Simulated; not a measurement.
Results of a calculation; reference values are marked as such.
All-electron atom: the radon ion Rn3+ in [Hg] 6p3 (the NIST ground configuration). Level of theory: non-relativistic Kohn-Sham, LDA (Slater exchange, Perdew-Wang correlation), spin-polarised, spherical densities, point nucleus; open shells are filled with parallel spins first (spin-orbit coupling, left out, can overturn this in heavy ions); relativity is left out, which matters for an element this heavy (a radial shooting solver on a logarithmic mesh with Libxc functionals).

Normalised radial functions P(r) = r R(r), r in bohr:

| r | 5d up | 5d down | 6p down |
|---|---|---|---|
| 0.002602 | 0.0001 | 0.0001 | 0.0036 |
| 0.003498 | 0.0003 | 0.0003 | 0.0062 |
| 0.004703 | 0.0007 | 0.0007 | 0.0106 |
| 0.006323 | 0.0016 | 0.0016 | 0.0179 |
| 0.00857 | 0.0037 | 0.0037 | 0.0298 |
| 0.01152 | 0.0082 | 0.0082 | 0.0471 |
| 0.01549 | 0.0178 | 0.0179 | 0.0711 |
| 0.02099 | 0.0380 | 0.0382 | 0.1007 |
| 0.02823 | 0.0754 | 0.0757 | 0.1271 |
| 0.03795 | 0.1395 | 0.1401 | 0.1352 |
| 0.05143 | 0.2375 | 0.2385 | 0.1008 |
| 0.06915 | 0.3475 | 0.3491 | 0.0100 |
| 0.09297 | 0.4138 | 0.4156 | -0.1151 |
| 0.125 | 0.3376 | 0.3391 | -0.1907 |
| 0.1694 | 0.0368 | 0.0369 | -0.1080 |
| 0.2278 | -0.3781 | -0.3799 | 0.1178 |
| 0.3062 | -0.6012 | -0.6038 | 0.2722 |
| 0.415 | -0.3218 | -0.3230 | 0.1149 |
| 0.5579 | 0.3605 | 0.3626 | -0.2506 |
| 0.7501 | 0.9727 | 0.9772 | -0.4132 |
| 1.017 | 1.0974 | 1.1012 | -0.0976 |
| 1.367 | 0.7774 | 0.7753 | 0.4484 |
| 1.838 | 0.3695 | 0.3616 | 0.7787 |
| 2.471 | 0.1128 | 0.1077 | 0.6990 |
| 3.348 | 0.0186 | 0.0174 | 0.3765 |
| 4.502 | 0.0015 | 0.0014 | 0.1197 |
| 6.053 | 0.0000 | 0.0000 | 0.0195 |

5d up: eigenvalue -82.549 eV, 2 radial nodes at r = 0.174, 0.483 bohr, <r> = 1.06 bohr, 90 % of the charge inside 1.56 bohr. 5d down: eigenvalue -82.081 eV, 2 radial nodes at r = 0.174, 0.482 bohr, <r> = 1.05 bohr, 90 % of the charge inside 1.55 bohr. 6p down (empty): eigenvalue -33.079 eV, 4 radial nodes at r = 0.0709, 0.197, 0.458, 1.07 bohr, <r> = 2.22 bohr, 90 % of the charge inside 3.18 bohr.

The run behind this took 0.47 s (wall time) on one thread (processor not recorded).
